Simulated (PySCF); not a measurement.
Intended: HO3S, charge -1, singlet, geometry from GFN2-xTB (a state made from the parent by changing its charge), DF-MP2/cc-pVDZ (PySCF).

PySCF was given this input:
```python
from pyscf import gto, scf, mp

mol = gto.Mole()
mol.atom = '''
    O    -0.30240808    1.37143060    0.14657109
    S    -0.22640297   -0.02635727   -0.35152326
    O    -0.98667892   -0.96177517    0.49996864
    O     1.51679212   -0.40250268   -0.00512147
    H     1.80080653    0.36449445    0.49302591
'''
mol.basis = 'cc-pvdz'
mol.charge = -1
mol.verbose = 4
mol.build()

mf = scf.RHF(mol)
mf = mf.density_fit(auxbasis='def2-universal-jkfit')
mf.kernel()

pt = mf.MP2(frozen=8)
pt.kernel()
print('E(MP2) = %.10f' % pt.e_tot)
```

The log (banner, timings and long lists left out):

```
PySCF version 2.14.0

[INPUT] verbose = 4
[INPUT] num. atoms = 5
[INPUT] num. electrons = 42
[INPUT] charge = -1
[INPUT] spin (= nelec alpha-beta = 2S) = 0
[INPUT] symmetry False subgroup None
[INPUT] Mole.unit = angstrom
[INPUT] Symbol           X                Y                Z      unit          X                Y                Z       unit  Magmom
[INPUT]  1 O     -0.302408080000   1.371430600000   0.146571090000 AA   -0.571468449056   2.591628232848   0.276979217879 Bohr   0.0
[INPUT]  2 S     -0.226402970000  -0.026357270000  -0.351523260000 AA   -0.427839607088  -0.049808021691  -0.664282687814 Bohr   0.0
[INPUT]  3 O     -0.986678920000  -0.961775170000   0.499968640000 AA   -1.864552931682  -1.817491664707   0.944803800471 Bohr   0.0
[INPUT]  4 O      1.516792120000  -0.402502680000  -0.005121470000 AA    2.866321694698  -0.760619829603  -0.009678175655 Bohr   0.0
[INPUT]  5 H      1.800806530000   0.364494450000   0.493025910000 AA    3.403031145028   0.688794684424   0.931683942214 Bohr   0.0

nuclear repulsion = 180.195234255872
number of shells = 23
number of NR pGTOs = 126
number of NR cGTOs = 65
basis = cc-pvdz
ecp = {}

******** <class 'pyscf.df.df_jk.DFRHF'> ********
method = DFRHF
initial guess = minao
damping factor = 0
level_shift factor = 0
DIIS = <class 'pyscf.scf.diis.CDIIS'>
diis_start_cycle = 1
diis_space = 8
diis_damp = 0
SCF conv_tol = 1e-09
SCF conv_tol_grad = None
SCF max_cycles = 50
direct_scf = False
Set gradient conv threshold to 3.16228e-05
Initial guess from minao.
******** <class 'pyscf.df.df.DF'> ********
auxbasis = def2-universal-jkfit
init E= -623.207907181345
  HOMO = -0.289723223587308  LUMO = 0.0302886647950942  gap/eV = 8.70797
cycle= 1 E= -622.485279006451  delta_E= 0.723  |g|= 0.929  |ddm|=  2.6
  HOMO = -0.110365492693094  LUMO = 0.383570133929815  gap/eV = 13.44067
cycle= 2 E= -622.581215096969  delta_E= -0.0959  |g|= 0.609  |ddm|= 0.972
  HOMO = -0.144353497753601  LUMO = 0.388527041859203  gap/eV = 14.50042
cycle= 3 E= -622.650920700524  delta_E= -0.0697  |g|= 0.0536  |ddm|= 0.398
  HOMO = -0.149563013738591  LUMO = 0.391447228415799  gap/eV = 14.72164
cycle= 4 E= -622.651814493209  delta_E= -0.000894  |g|= 0.0204  |ddm|= 0.072
  HOMO = -0.150168278502162  LUMO = 0.392849141245197  gap/eV = 14.77626
cycle= 5 E= -622.65195304813  delta_E= -0.000139  |g|= 0.00776  |ddm|= 0.0289
  HOMO = -0.150179666969461  LUMO = 0.392283452462673  gap/eV = 14.76117
cycle= 6 E= -622.651975964095  delta_E= -2.29e-05  |g|= 0.00204  |ddm|= 0.0112
  HOMO = -0.15030397279127  LUMO = 0.392194922308376  gap/eV = 14.76215
cycle= 7 E= -622.651980176312  delta_E= -4.21e-06  |g|= 0.00057  |ddm|= 0.00692
  HOMO = -0.150266406600366  LUMO = 0.392184486777453  gap/eV = 14.76084
cycle= 8 E= -622.65198048402  delta_E= -3.08e-07  |g|= 0.000244  |ddm|= 0.00181
  HOMO = -0.150269445267613  LUMO = 0.392175068706731  gap/eV = 14.76067
cycle= 9 E= -622.651980514256  delta_E= -3.02e-08  |g|= 0.0001  |ddm|= 0.000451
  HOMO = -0.150269216681853  LUMO = 0.392170308609921  gap/eV = 14.76053
cycle= 10 E= -622.651980521837  delta_E= -7.58e-09  |g|= 3.44e-05  |ddm|= 0.000257
  HOMO = -0.150265604410018  LUMO = 0.392170160096953  gap/eV = 14.76043
cycle= 11 E= -622.651980523116  delta_E= -1.28e-09  |g|= 1.19e-05  |ddm|= 0.000117
  HOMO = -0.150267783266187  LUMO = 0.39216870710378  gap/eV = 14.76045
cycle= 12 E= -622.651980523267  delta_E= -1.51e-10  |g|= 4.04e-06  |ddm|= 4.44e-05
  HOMO = -0.150267497420742  LUMO = 0.392168937070078  gap/eV = 14.76045
Extra cycle  E= -622.651980523272  delta_E= -5.68e-12  |g|= 2.38e-06  |ddm|= 6.06e-06
converged SCF energy = -622.651980523272

******** <class 'pyscf.mp.dfmp2.DFRMP2'> ********
nocc = 21, nmo = 65
E(DFRMP2) = -623.370166936954  E_corr = -0.718186413681197
E(SCS-DFRMP2) = -623.340633642127  E_corr = -0.688653118854198
E_corr(same-spin) = -0.199812204880659
E_corr(oppo-spin) = -0.518374208800538
E(MP2) = -623.3701669370
```

Question: Find the mistake and give the fix.

Answer: frozen was passed through mf.MP2(...) on a density-fitted mean field. The run ends without an error, but with the wrong result: -623.37017 Eh against -623.35577 Eh for the correct input (-9.03 kcal/mol). Signs: MP2 correlation energy -0.7182 Eh in place of -0.7038 Eh. Mend: mp.MP2(mf, frozen=8).
```diff
-pt = mf.MP2(frozen=8)
+pt = mp.MP2(mf, frozen=8)
 pt.kernel()
```
